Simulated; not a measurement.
Reaction (ligand exchange at the Si–C bond): `C=C[SiH](F)F` + `C=N` → `C=N[SiH](F)F` + ethylene

Calculated with an electronic-structure code (gas phase, PBE0-D4/def2-TZVP geometries, no zero-point term in ΔE). CBS: MP2 limit from def2 TZ/QZ plus the TZ coupled-cluster correction, frozen cores. This one scheme is used for every species. Each species was taken in one conformer, which may not be the lowest.

`C=C[SiH](F)F`:

Z-matrix (Å, degrees):
```
Si
C 1 1.838
F 1 1.589 2 110.2
F 1 1.590 2 108.6 3 -117.6
H 1 1.476 2 115.1 3 121.1
C 2 1.331 1 122.2 3 122.3
H 2 1.089 1 119.1 3 -58.4
H 6 1.086 2 121.7 1 -0.8
H 6 1.086 2 122.1 1 179.5
```

`C=N`:

```xyz
5

C    -0.316   -0.091    0.210
N     0.930   -0.053    0.021
H    -1.068    0.295   -0.489
H    -0.696   -0.538    1.130
H     1.151    0.388   -0.872
```

`C=N[SiH](F)F`:

Z-matrix (Å, degrees):
```
Si
N 1 1.711
F 1 1.582 2 107.9
F 1 1.591 2 112.8 3 -117.6
H 1 1.468 2 110.9 3 120.1
C 2 1.258 1 127.4 3 120.2
H 6 1.096 2 120.1 1 179.2
H 6 1.099 2 124.1 1 -0.9
```

`C=C`:

Cartesian coordinates in Å:
```
C 0.266 0.506 -0.333
C -0.266 -0.506 0.333
H 1.319 0.750 -0.252
H -0.330 1.132 -0.988
H -1.319 -0.751 0.252
H 0.330 -1.132 0.988
```

```json
{"level": "CCSD(T)/def2-SVP", "ΔE (kJ/mol)": "-37.9"}
{"level": "HF/def2-QZVPP", "ΔE (kJ/mol)": "-56.3"}
```

**Question.** What does CCSD(T)/CBS give? (Estimate.)

**Answer.** The calculation gave: -44.5 kJ/mol. The listed levels differ from it by 6.6, -11.8 kJ/mol.

Largest T1 diagnostic among the species: 0.013.

Leaving LDA and LC-ωPBE aside and taking each functional with its dispersion term where it has one, the values, not all of them listed here, spread over 10.7 kJ/mol, from BHLYP-D4 to revPBE-D4. From BLYP to BHLYP (50 % exact exchange), in def2-TZVPP and without D4, ΔE moves by −5.1 kJ/mol.

CCSD(T)/CBS has its own doubt, a few kJ/mol and more with outer-core shells, so smaller differences from it don't rank the levels.

Wall-clock times of runs on species here (5 to 9 atoms): revPBE-D4/def2-TZVPP single point (4 runs), 0.45 to 3.3 s each; PBE0-D4/def2-TZVPP single point (4 runs), 0.5 to 4.4 s each; PBE0-D4/def2-TZVP relaxation (4 runs), 2.9 to 66 s each; PBE0-D4/def2-TZVP vibrational analysis (4 runs), 11 s to 3.5 min each. They ran on 2 threads of AMD EPYC 7R13 or Arm Neoverse V1 (where recorded). Some hosts were shared, and the program was a development build.
